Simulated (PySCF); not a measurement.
# Mayer bond orders and bond lengths

Compound: [Cu(CO)3]+, C3CuO3 (charge +1 and singlet state).
Cartesian coordinates in Å at the PBE0-D3(BJ)/def2-SVP level; atoms count from 1:
```xyz
7
C3CuO3 angstrom
Cu     0.0020   -0.0148   -0.0092
C      1.9734    0.0160   -0.0144
O      3.0927    0.0319   -0.0174
C     -0.9994    1.6823   -0.0842
O     -1.5596    2.6503   -0.1282
C     -0.9438   -1.7413    0.0696
O     -1.4734   -2.7263    0.1153
```

Bond orders from the PBE0/pcSseg-1 (pcSseg-2 on Cu) density (PySCF). Geometry: PBE0-D3(BJ)/def2-SVP; no solvent, vibrations or thermal averaging.

Task: Give the Mayer order of every bond, beside its length.

Result: 
| bond | length (Å) | Mayer order |
| --- | --- | --- |
| Cu1–C2 | 1.972 | 0.668 |
| Cu1–C4 | 1.972 | 0.668 |
| Cu1–C6 | 1.970 | 0.670 |
| C2–O3 | 1.119 | 2.516 |
| C4–O5 | 1.119 | 2.516 |
| C6–O7 | 1.119 | 2.516 |

Task: Sum the orders of all bonds at each heavy atom with more than one neighbour.

Result: Cu1 2.006, C2 3.184, C4 3.184, C6 3.186. Orders between atoms that aren't bonded are not in these sums.

For a closed shell the Mayer order of atoms A and B is Σ (PS)μν (PS)νμ over the basis functions μ on A and ν on B, with P the density and S the overlap matrix.

These values come from a run that also computed NMR shieldings. On Arm Neoverse V1, one thread, shared host with 64 logical CPUs at a one-minute load of 35, this took 24 s (grids of density and orbitals included) and 1.1 GiB of memory at its peak.
